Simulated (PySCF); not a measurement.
A mixed set of molecules.

All values: CAM-B3LYP/def2-SVPD (PySCF) at PBE0-D3(BJ)/def2-SVP geometries, gas phase, one conformer each. Core orbitals are frozen in the response; Δα² is half the sum of the squared differences of the principal polarisabilities.

Question: Rank by mean static polarisability, highest first.
A. `OB(O)C1CC1`
B. `CC[N+]([AlH3-])(CC)CC`
C. `C[C@@H]1CCCS1`
D. `CCCC(C)=S`

Answer: B (16.70 Å³), D (12.54 Å³), C (11.67 Å³), A (8.20 Å³).

Question: Rank by HOMO–LUMO gap, lowest first.
A. `S1[C@H](C)CCC1`
B. `CCCC(C)=S`
C. `OB(O)C1CC1`
D. `C([N+]([AlH3-])(CC)CC)C`

Answer: B (6.79 eV), A (8.80 eV), D (9.49 eV), C (10.35 eV).

All values together:

```csv
SMILES,formula,μ (D),HOMO (eV),LUMO (eV),α (Å³),Δα (Å³),electrons,α per electron (Å³),ΔSCF removal energy (eV)
C[C@@H]1CCCS1,C5H10S,2.09,-7.50,1.30,11.67,2.71,56,0.208,8.33
CC[N+]([AlH3-])(CC)CC,C6H18AlN,5.39,-8.57,0.92,16.70,1.19,74,0.226,9.45
CCCC(C)=S,C5H10S,3.07,-7.62,-0.82,12.54,4.66,56,0.224,–
OB(O)C1CC1,C3H7BO2,1.36,-9.70,0.65,8.20,1.81,46,0.178,–
```

Conformers: `[CH3:1][C@@H:2]1[CH2:3][CH2:4][CH2:5][S:6]1` with C1–C2–C3–C4 -160°, C2–C3–C4–C5 50°, C3–C4–C5–S6 -38°, C4–C5–S6–C2 14°; `[CH3:1][CH2:2][N+:3]([AlH3-:4])([CH2:5][CH3:6])[CH2:7][CH3:8]` with C1–C2–N3–Al4 -64°, C2–N3–C5–C6 59°, C2–N3–C7–C8 62°; `[CH3:1][CH2:2][CH2:3][C:4]([CH3:5])=[S:6]` with C1–C2–C3–C4 -177°, C2–C3–C4–C5 -75°; `[OH:1][B:2]([OH:3])[CH:4]1[CH2:5][CH2:6]1` with H–O1–B2–O3 0°, O1–B2–O3–H 180°, O1–B2–C4–C5 34°.

A dash marks a removal energy that wasn't run or isn't settled.

Run times: 4 timed runs behind this (TDDFT CAM-B3LYP/def2-SVPD; inputs of 13 to 26 atoms) took 35 s to 9.1 min of wall time each, on one thread of various Arm Neoverse and Intel Xeon processors. The hosts were shared with other jobs, which can slow a run.
